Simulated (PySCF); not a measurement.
Job file and geometry (Å, from GFN2-xTB) of an NMR shielding run on `[F][GeH2][C@@H](C)CF`, C$_{3}$H$_{8}$F$_{2}$Ge, GIAO PBE0/pcSseg-1 NMR shielding, non-relativistic, gas phase (PySCF 2.14.0, density-fitted response routines); density fitting, a coarse starting grid and PySCF grid level 2 are the driver's defaults:

```
$ OMP_NUM_THREADS=1 python probes_run.py task.json out

{"job": {"kind": "nmr", "xc": "PBE0", "basis": "pcSseg-1"}, "charge": 0, "multiplicity": 1}
C     -1.006620     1.039779     0.539346
C     -0.263726    -0.281386     0.371808
C     -0.650744    -0.978321    -0.920469
F     -1.962830    -1.387899    -0.869806
Ge     1.713444     0.012116     0.363807
F      2.038167     0.786492    -1.176525
H     -0.727542     1.733263    -0.253438
H     -2.081850     0.876241     0.493333
H     -0.764431     1.494528     1.499362
H     -0.520245    -0.945963     1.201236
H     -0.560459    -0.305630    -1.779122
H     -0.050912    -1.880982    -1.090505
H      2.237307     1.044047     1.328488
H      2.599761    -1.206756     0.270319
```

Task: Write the output of this run.

Result: 
```
coarse grid: 53336 points
cycle   1  E = -2394.8591721242  dE = -2.667e-01  |g| = 1.141e+00  |ddm| = 3.239e+00
cycle   2  E = -2394.6630462284  dE =  1.961e-01  |g| = 1.595e+00  |ddm| = 1.580e+00
cycle   3  E = -2394.9945608238  dE = -3.315e-01  |g| = 2.173e-01  |ddm| = 1.085e+00
cycle   4  E = -2395.0008012047  dE = -6.240e-03  |g| = 7.251e-02  |ddm| = 1.537e-01
cycle   5  E = -2395.0014762592  dE = -6.751e-04  |g| = 1.140e-02  |ddm| = 4.908e-02
cycle   6  E = -2395.0014996951  dE = -2.344e-05  |g| = 4.029e-03  |ddm| = 1.132e-02
cycle   7  E = -2395.0015020942  dE = -2.399e-06  |g| = 5.435e-04  |ddm| = 2.656e-03
final grid: 112848 points
cycle   8  E = -2395.0014901253  dE = -5.778e-08  |g| = 6.335e-04  |ddm| = 1.446e-03
cycle   9  E = -2395.0014900759  dE =  4.936e-08  |g| = 8.554e-04  |ddm| = 9.564e-04
cycle  10  E = -2395.0014901882  dE = -1.122e-07  |g| = 7.023e-05  |ddm| = 5.422e-04
cycle  11  E = -2395.0014901892  dE = -9.800e-10  |g| = 1.920e-05  |ddm| = 7.004e-05
converged SCF energy = -2395.0014901892

GIAO shielding tensors (ppm)
atom      isotropic    diamagn.    paramagn.     s11        s22        s33       span
  0 C      172.413     247.031     -74.618    158.645    171.662    186.932     28.287
  1 C      152.814     251.176     -98.362    136.684    155.879    165.879     29.195
  2 C       99.574     242.610    -143.036     62.941     85.204    150.578     87.637
  3 F      415.036     472.024     -56.988    366.854    420.696    457.560     90.706
  4 Ge    1285.308    2754.961   -1469.654   1156.498   1267.733   1431.692    275.194
  5 F      443.159     476.924     -33.765    390.528    456.663    482.285     91.757
  6 H       30.260      30.401      -0.141     25.691     29.202     35.886     10.195
  7 H       29.682      29.290       0.393     24.273     28.341     36.432     12.159
  8 H       30.352      29.882       0.470     25.509     28.116     37.431     11.922
  9 H       29.936      31.660      -1.724     26.781     27.950     35.078      8.297
 10 H       26.892      29.710      -2.818     21.489     28.884     30.302      8.813
 11 H       26.518      29.292      -2.774     20.609     29.289     29.656      9.048
 12 H       26.228      28.307      -2.079     20.167     21.410     37.108     16.942
 13 H       26.131      28.184      -2.053     19.834     21.362     37.198     17.364
```

Relativistic effects, spin–orbit coupling among them, are left out; they matter for Ge and for the light atoms bonded to it.

Size and cost of the density-fitted run: 166 basis functions, 29 s wall time on 1 thread of an Arm Neoverse V1, shared host; peak memory 0.82 GiB.
